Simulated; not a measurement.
Mulliken charges of CH5GaO2, SMILES `O[CH2][GaH][OH]` from B3LYP/def2-TZVPP (PBE0-D4/def2-TZVP geometry).

| atom | x (Å) | y (Å) | z (Å) | charge (e) |
| --- | --- | --- | --- | --- |
| O1 | -0.415 | 1.142 | -1.071 | -0.346 |
| C2 | 0.662 | 0.260 | -0.760 | -0.131 |
| Ga3 | 0.292 | -0.800 | 0.887 | 0.380 |
| O4 | -1.229 | -0.304 | 1.695 | -0.430 |
| H5 | -1.138 | 0.623 | -1.429 | 0.187 |
| H6 | 1.533 | 0.896 | -0.576 | 0.103 |
| H7 | 0.932 | -0.369 | -1.617 | 0.102 |
| H8 | 1.060 | -1.966 | 1.582 | -0.040 |
| H9 | -1.606 | 0.472 | 1.272 | 0.174 |

By hand: the dipole of these point charges (1 e Å = 4.8032 D).

Σ q r = (0.415, -0.271, -0.255) e Å, of length 0.557 e Å = 2.68 D.

How does the dipole of the full density compare? (Best estimate.)

The program gave: (0.157, -0.103, -0.405) e Å, 2.14 D; the point charges give 1.25 times that, at 38° from its direction.

Point charges leave out the atoms' own dipoles, such as those of lone pairs, and Mulliken's split depends on the basis, so the two needn't agree.

B3LYP here is the variant with VWN-RPA as its local correlation; programs differ in this.

Wall-clock times of runs on this molecule (9 atoms): PBE0-D4/def2-TZVPP single point, 2 s; PBE0-D4/def2-TZVP relaxation, 30 s; PBE0-D4/def2-TZVP vibrational analysis, 1.7 min. They ran on 4 threads of Arm Neoverse V2. The hosts were shared, so the times are rough. The program was a development build.
